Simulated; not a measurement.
A set of 12 reactions (group exchange), with CCSD(T)/CBS values in kJ/mol:

| reaction | ΔE |
| --- | --- |
| `O=C(O)O[SiH2][SiH3]` + `C#CN` → `NC#C[SiH3]` + `O=C(O)O[SiH3]` | -44.9 |
| `CCC(C)(C)CC` + `CC` → `CCCC(C)(C)CC` + CH₄ | -9.6 |
| `O[B-]1(F)OC(C(F)(F)F)=CC(C(F)(F)F)=[O+]1` + CH₄ → `C[B-]1(F)OC(C(F)(F)F)=CC(C(F)(F)F)=[O+]1` + H₂O | 102.2 |
| `OC(O)=[CH][SnH3]` + `COC(C)=N` → `CO[C](=N)[SnH3]` + `CC=C(O)O` | 57.6 |
| `BC(=C)Cl` + `[CH3][SnH2][SiH3]` → `[BH2][SnH]([CH3])[SiH3]` + `C=CCl` | 35.5 |
| `CO[Si@@H](N)[Si@@H](N)OC` + CH₄ → `CO[SiH](C)N` + `CO[SiH2]N` | -22.7 |
| `[F][Ge]([F])([F])[SeH]` + `C#C` → `C#C[SeH]` + `[F][GeH]([F])[F]` | 97.1 |
| `C=CC(C)=N` + `[SiH3]I` → `C=C[SiH2]I` + `CC=N` | -15.8 |
| `C=C[SiH2]N[SiH3]` + `[F][SnH2][F]` → `[F][SnH]([F])[SiH3]` + `C=C[SiH2]N` | 21.7 |
| `CCCO` + `C=S` → `OCC=S` + `CC` | -29.6 |
| `[CH3][AlH][SiH2][SnH3]` + `O[SiH3]` → `O[SiH2][SiH2][SnH3]` + `[CH3][AlH2]` | 14.4 |
| `N[CH2][InH][NH2]` + CH₃SH → `NCCS` + `[NH2][InH2]` | -10.6 |

Isolated molecules relaxed with PBE0-D4/def2-TZVP; ΔE leaves out vibrations. CCSD(T)/CBS adds triple-zeta CCSD(T) − MP2 to the extrapolated MP2 energy (def2 sets, frozen cores). This one scheme is used for every species. DFT in def2-TZVPP. B3LYP here is the variant with VWN-RPA as its local correlation; programs differ in this. Elements past krypton have def2 core potentials. For Ge, I, In, Se, Sn outer-core shells are correlated without core-valence functions, which leaves a few kJ/mol of doubt a bond. Scalar relativity is left out up to krypton. One conformer a species, not always the lowest.

(1) Give the mean, mean absolute and largest difference (level minus CCSD(T)/CBS, kJ/mol) for: PBE-D4, r2SCAN-D4, PBE0-D4, ωB97M-V, B2PLYP, r2SCAN, PBE0, B3LYP, HF/def2-TZVPP, SCS-MP2/def2-TZVPP, HF/def2-QZVPP, MP2/def2-QZVPP, HF/CBS(def2), CCSD/CBS(def2). (An estimate is asked.)

The largest T1 diagnostic in the set is 0.016, for `C=S` (customary mark 0.02).

CCSD(T)/CBS is a level of theory with its own doubt, and the functionals carry their triple-zeta basis error, so these figures describe this set and don't rank the functionals.

Answers

(1) Computed: 
| level | mean | mean absolute | largest |
| --- | --- | --- | --- |
| PBE-D4 | -0.7 | 8.2 | 19.7 |
| r2SCAN-D4 | 0.0 | 4.5 | -16.8 |
| PBE0-D4 | -0.2 | 5.5 | -13.6 |
| ωB97M-V | -0.4 | 3.1 | 6.8 |
| B2PLYP | -0.1 | 4.0 | 10.5 |
| r2SCAN | -0.1 | 4.7 | -16.9 |
| PBE0 | -0.5 | 5.3 | -13.1 |
| B3LYP | -0.1 | 5.6 | 13.7 |
| HF/def2-TZVPP | 1.8 | 10.1 | 22.1 |
| SCS-MP2/def2-TZVPP | -0.3 | 4.7 | -12.7 |
| HF/def2-QZVPP | 1.7 | 10.5 | 21.5 |
| MP2/def2-QZVPP | -1.1 | 3.2 | -10.0 |
| HF/CBS(def2) | 1.7 | 10.5 | 21.4 |
| CCSD/CBS(def2) | 0.0 | 1.4 | -3.6 |

Wall-clock times of runs on species here (3 to 26 atoms): PBE-D4/def2-TZVPP single point (45 runs), 0.25 to 13 s each on 2 to 11 threads, plus one NVIDIA H100 GPU for 7 of the runs; B97M-V/def2-TZVPP single point (35 runs), 0.55 to 21 s each on 2 to 11 threads, plus one NVIDIA H100 GPU for 5 of the runs; PBE0-D4/def2-TZVP relaxation (45 runs), 0.8 s to 3.1 min each on 2 to 11 threads, plus one NVIDIA H100 GPU for 8 of the runs; PBE0-D4/def2-TZVP vibrational analysis (30 runs), 0.8 s to 5.3 min each on 2 to 4 threads. They ran on various AMD EPYC, Arm Neoverse and Intel Xeon processors (where recorded). Some hosts and some GPUs were shared with other jobs. The program was a development build.
